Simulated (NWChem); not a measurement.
System: CH₇AlS; SMILES of its parts S.[AlH2][CH3]

```xyz
10

Al    -0.7746    -0.8192     0.0000
H     -1.5858    -0.6674     1.3850
H     -1.5861    -0.6658    -1.3846
C      0.9448    -1.8081    -0.0001
H      1.5588    -1.6098    -0.9048
H      0.7548    -2.9041     0.0135
H      1.5701    -1.5901     0.8923
S      0.1009     1.6227     0.0002
H      1.0397     1.4853     0.9804
H      1.0353     1.4865    -0.9846
```
Atoms are numbered in this order, from 1.

Program: NWChem. Pople sets run with spherical d functions. The geometry was optimised at PBE-D3(BJ)/def2-SVP.

For level PBE/3-21G:

| Item | Value |
|---|---|
| orbital gap (eV) | 5.00 |
| dipole (D) | 3.93 |

What are these values for level PBE/6-31+G*?


| Property | Result |
|---|---|
| orbital gap (eV) | 4.68 |
| dipole (D) | 3.71 |
